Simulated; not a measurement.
`OBCCO` + `O=CO` → `O=COCO` + `CBO`  (substitution at a C–C bond)

Computed with an electronic-structure code on PBE0-D4/def2-TZVP structures; ΔE is electronic, products minus reactants. CCSD(T)/CBS is the MP2 limit (def2-TZVPP, def2-QZVPP) plus CCSD(T) − MP2 in def2-TZVPP, frozen cores. This one scheme is used for every species. Functionals use def2-TZVPP. One conformer a species, not always the lowest.

| level | ΔE (kcal/mol) |
| --- | --- |
| PBE0-D4 | -0.6 |
| SCS-MP2/def2-QZVPP | -0.3 |
| HF/CBS(def2) | -1.8 |
| CCSD/CBS(def2) | -0.1 |

Problem. What does CCSD(T)/CBS give? (Best estimate.)

Solution. The calculation gave: -0.5 kcal/mol. The listed levels differ from it by -0.1, 0.2, -1.3, 0.4 kcal/mol.

Largest T1 diagnostic among the species: 0.016.

In def2-TZVPP, CCSD(T) changes the Hartree–Fock value by +0.7 kcal/mol (the triples alone add −0.4 kcal/mol) and MP2 changes it by +1.4 kcal/mol.

CCSD(T)/CBS has its own doubt, a few kJ/mol and more with outer-core shells, so smaller differences from it don't rank the levels.

Wall-clock time of a run on species here: CCSD(T)/def2-QZVPP single point, 8 min. It ran on 2 threads of AMD EPYC. Shared host; development build.
